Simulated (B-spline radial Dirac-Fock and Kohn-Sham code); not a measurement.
## X-ray scattering factor of Pa¹⁴⁺

System: Pa¹⁴⁺, configuration [Xe] 4f14 5d9.

These are calculated numbers from an atomic code on a B-spline grid; the model is Dirac-Fock densities. f₀ is the Fourier transform of the spherical electron density, S the Waller-Hartree incoherent function, and s = sin θ/λ. The electron scattering factor follows from the Mott-Bethe formula f_e = 0.023934 Å⁻¹·(Z − f₀)/s².

| s (Å⁻¹) | f₀ | S | f_e (Å) |
| --- | --- | --- | --- |
| 0 | 77.000 | 0.000 | – |
| 0.05 | 76.680 | 0.272 | 137.094 |
| 0.1 | 75.737 | 1.056 | 36.530 |
| 0.15 | 74.220 | 2.272 | 17.849 |
| 0.2 | 72.205 | 3.805 | 11.246 |
| 0.25 | 69.788 | 5.536 | 8.123 |
| 0.3 | 67.075 | 7.362 | 6.362 |
| 0.35 | 64.175 | 9.208 | 5.241 |
| 0.4 | 61.188 | 11.032 | 4.460 |
| 0.45 | 58.203 | 12.818 | 3.876 |
| 0.5 | 55.293 | 14.566 | 3.418 |
| 0.6 | 49.890 | 17.962 | 2.733 |
| 0.7 | 45.197 | 21.234 | 2.237 |
| 0.8 | 41.216 | 24.335 | 1.862 |
| 0.9 | 37.831 | 27.199 | 1.571 |
| 1 | 34.897 | 29.789 | 1.343 |
| 1.1 | 32.286 | 32.105 | 1.161 |
| 1.2 | 29.915 | 34.183 | 1.015 |
| 1.4 | 25.733 | 37.815 | 0.797 |
| 1.6 | 22.254 | 41.003 | 0.643 |
| 1.8 | 19.491 | 43.908 | 0.528 |
| 2 | 17.396 | 46.591 | 0.440 |
| 2.5 | 14.175 | 52.420 | 0.294 |
| 3 | 12.143 | 56.930 | 0.210 |
| 3.5 | 10.309 | 60.243 | 0.158 |
| 4 | 8.625 | 62.721 | 0.123 |
| 5 | 6.239 | 66.268 | 0.081 |
| 6 | 5.055 | 68.732 | 0.057 |

f₀ starts at the number of electrons, 77, and has fallen to half at s ≈ 0.88 Å⁻¹. The sum of ⟨r²⟩ over the electrons is 17.44 bohr². For an ion f_e diverges as s goes to zero, because of the net charge.
